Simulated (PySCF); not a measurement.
Someone meant to run R2SCAN/STO-3G run with PySCF on C$_{4}$H$_{9}$O$_{3}$Si (SMILES C=C[Si]([O])(OC)OC), doublet, geometry from GFN2-xTB.

Here is a job for PySCF.
```python
from pyscf import gto, scf, dft

mol = gto.Mole()
mol.atom = '''
    C    -1.163783    2.320778   -0.054448
    C    -0.209185    1.610392    0.464487
    Si    0.171959   -0.253325   -0.237802
    O     0.230816   -0.048885   -1.752002
    O    -1.033368   -0.989531    0.580556
    C    -2.353456   -0.982096    0.153102
    O     1.421266   -0.667305    0.713728
    C     2.753471   -0.532762    0.334699
    H    -1.422834    3.299643    0.333557
    H    -1.733795    1.990957   -0.907016
    H     0.431904    1.842881    1.292590
    H    -2.424526   -1.172842   -0.919232
    H    -2.889259   -1.758083    0.702362
    H    -2.817356   -0.012551    0.366735
    H     3.332766   -1.293814    0.860553
    H     3.128938    0.455921    0.615991
    H     2.874739   -0.657676   -0.741603
'''
mol.basis = 'sto-3g'
mol.charge = 0
mol.spin = 1
mol.verbose = 4
mol.build()

mf = dft.UKS(mol)
mf.xc = 'r2scan'
mf.max_cycle = 4
mf.kernel()
mf.analyze()
```

The log (banner, timings and long lists left out):

```
spin_pop of  12 H 1s        0.00113
spin_pop of  13 H 1s        0.00138
spin_pop of  14 H 1s        0.00084
spin_pop of  15 H 1s        0.00036
spin_pop of  16 H 1s        0.00070
 ** Mulliken Spin Density (per atom)  **
spin density of  0 C =     -0.02973
spin density of  1 C =      0.21696
spin density of  2 Si =     -0.00516
spin density of  3 O =      0.73925
spin density of  4 O =      0.03025
spin density of  5 C =     -0.00994
spin density of  6 O =      0.02450
spin density of  7 C =     -0.00214
spin density of  8 H =      0.01798
spin density of  9 H =      0.00910
spin density of  10 H =      0.00464
spin density of  11 H =     -0.00011
spin density of  12 H =      0.00113
spin density of  13 H =      0.00138
spin density of  14 H =      0.00084
spin density of  15 H =      0.00036
spin density of  16 H =      0.00070
 ** Mulliken pop alpha/beta on meta-lowdin orthogonal AOs **
 ** Mulliken pop       alpha | beta **
In total            36.00000 | 35.00000
 ** Mulliken atomic charges   ( Nelec_alpha | Nelec_beta ) **
charge of  0C =     -0.02678  (     2.99853      3.02826 )
charge of  1C =     -0.14342  (     3.18019      2.96323 )
charge of  2Si =      0.56341  (     6.71571      6.72087 )
charge of  3O =      0.27020  (     4.23452      3.49528 )
charge of  4O =     -0.55136  (     4.29081      4.26055 )
charge of  5C =     -0.05395  (     3.02200      3.03195 )
charge of  6O =     -0.33679  (     4.18064      4.15615 )
charge of  7C =     -0.05813  (     3.02800      3.03014 )
charge of  8H =      0.00831  (     0.50484      0.48686 )
charge of  9H =      0.01601  (     0.49655      0.48744 )
charge of  10H =      0.01455  (     0.49505      0.49041 )
charge of  11H =      0.05612  (     0.47189      0.47199 )
charge of  12H =      0.05885  (     0.47114      0.47001 )
charge of  13H =      0.05962  (     0.47088      0.46950 )
charge of  14H =      0.04339  (     0.47872      0.47789 )
charge of  15H =      0.03913  (     0.48061      0.48026 )
charge of  16H =      0.04085  (     0.47992      0.47923 )
Dipole moment(X, Y, Z, Debye):  0.69004,  1.40774, -5.54937
```

Find the mistake and give the fix.

max_cycle is too small for the SCF. The run doesn't converge: `SCF not converged.`. Mend: leave the default of 50.
```diff
 mf.xc = 'r2scan'
-mf.max_cycle = 4
 mf.kernel()
```
The mended run converges to -664.33814 Eh.
